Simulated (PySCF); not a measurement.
CH4ClFOSi, SMILES OC[Si@@H](F)Cl. Atoms are numbered in the order given.

```xyz
9

O     -2.1626     0.9967     0.2867
C     -1.5968    -0.2017    -0.2303
Si     0.1687    -0.4193     0.3886
F      0.7094    -1.8944    -0.0285
Cl     1.4120     0.9874    -0.4625
H     -2.3264     0.8766     1.2314
H     -1.5871    -0.1115    -1.3291
H     -2.2052    -1.1005    -0.0002
H      0.2501    -0.2945     1.8641
```

Geometry optimised at B3LYP-D3(BJ)/def2-SVP. The structure was generated by enumeration; whether it is a known compound was not checked. The values are those of a single conformer.

All values below come from M06-2X/def2-TZVP run with PySCF.

ESP charges are fitted to the potential on shells at 1.4 to 2.0 van der Waals radii. Atomic charges (e):

```tsv
atom	Löwdin	ESP fit	meta-Löwdin	Mulliken	IAO
O1	-0.05	-0.59	-0.53	-0.45	-0.55
C2	-0.48	-0.03	-0.26	-0.25	-0.37
Si3	-0.10	0.37	1.12	0.64	___
F4	-0.02	-0.24	-0.51	-0.34	-0.55
Cl5	0.24	-0.13	-0.29	-0.22	___
H6	0.18	0.41	0.34	0.32	___
H7	0.14	0.14	0.14	0.16	___
H8	0.13	0.08	0.11	0.15	___
H9	-0.04	-0.02	-0.12	-0.02	-0.15
```

**Question.** What belongs in the gaps? (The exact figures need the calculation; the answer reports its results.)

**Answer.** 
- Si3, IAO: 1.27
- Cl5, IAO: -0.32
- H6, IAO: 0.36
- H7, IAO: 0.17
- H8, IAO: 0.14

Computed Mayer and Wiberg (Löwdin basis) orders of the bonds:
| bond | Mayer | Wiberg |
|---|---|---|
| O1–C2 | 0.94 | 1.58 |
| C2–Si3 | 0.99 | 1.14 |
| Si3–F4 | 1.06 | 1.68 |
| Si3–Cl5 | 1.20 | 1.83 |
| O1–H6 | 0.89 | 1.02 |
| C2–H7 | 0.94 | 0.88 |
| C2–H8 | 0.93 | 0.88 |
| Si3–H9 | 0.96 | 0.92 |
